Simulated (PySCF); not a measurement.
Problem. Write Cartesian coordinates for `C=C[C@H](CC)C1SCCS1` as optimised with PBE0-D3(BJ)/def2-SVP.

Solution. 
```
atom  x, y, z in Å
C1    -1.4975   -1.7790    0.0154
C2    -0.8874   -0.6938   -0.4630
C3    -0.5135    0.5079    0.3518
C4    -1.0545    1.8027   -0.2670
C5    -2.5707    1.8496   -0.3564
C6     1.0046    0.6211    0.5844
S7     1.9425    0.8165   -0.9891
C8     3.0088   -0.6499   -0.8217
C9     2.3116   -1.6580    0.0679
S10    1.7196   -0.7606    1.5259
H11   -1.7421   -2.6283   -0.6286
H12   -1.7707   -1.8588    1.0722
H13   -0.6170   -0.6459   -1.5251
H14   -0.9586    0.3938    1.3566
H15   -0.6893    2.6556    0.3310
H16   -0.6125    1.9234   -1.2720
H17   -2.9627    1.0275   -0.9741
H18   -3.0315    1.7574    0.6401
H19   -2.9137    2.7975   -0.7974
H20    1.1952    1.5188    1.1938
H21    3.1773   -1.0506   -1.8337
H22    3.9764   -0.3514   -0.3917
H23    1.4662   -2.1365   -0.4478
H24    3.0041   -2.4376    0.4206
```

Any rigid rotation of these coordinates is as good. Atoms count from 1 in this order. The C–S distances run from 1.811 Å (C9–S10, drawn single) to 1.842 Å (C6–S7, drawn single), a spread of 0.031 Å. S10 (sulfide sulfur) is bent (angle 95.1°). Of the pairs four or more bonds apart, S7···H16 is among the closest relative to their van der Waals radii: 2.80 Å, 93 % of the sum of Bondi's values. The 6 C–C bonds span 1.334 Å (C1=C2, drawn double) to 1.540 Å (C3–C6, drawn single), a spread of 0.206 Å.

Bonds between heavy atoms (Å): C1=C2 1.334, C2–C3 1.499, C3–C4 1.534, C4–C5 1.520, C3–C6 1.540, C6–S7 1.842, S7–C8 1.821, C8–C9 1.514, C9–S10 1.811, C6–S10 1.818.

Theory: PBE0-D3(BJ)/def2-SVP geometry optimisation, gas phase (PySCF).

Point group: C1 (no symmetry element, even within 0.4 Å). Not checked by PBE0-D3(BJ)/def2-SVP frequencies. One conformer, not necessarily the lowest (C1–C2–C3–C4 -127°, C2–C3–C4–C5 62°, C2–C3–C6–S7 62°, C3–C6–S7–C8 -122°, C6–S7–C8–C9 25°, S7–C8–C9–S10 -48°, C8–C9–S10–C6 47°).

Cost: about 5 min of CPU time on one thread; the machine was shared, so the figure is rough. These figures are those of the optimisation.
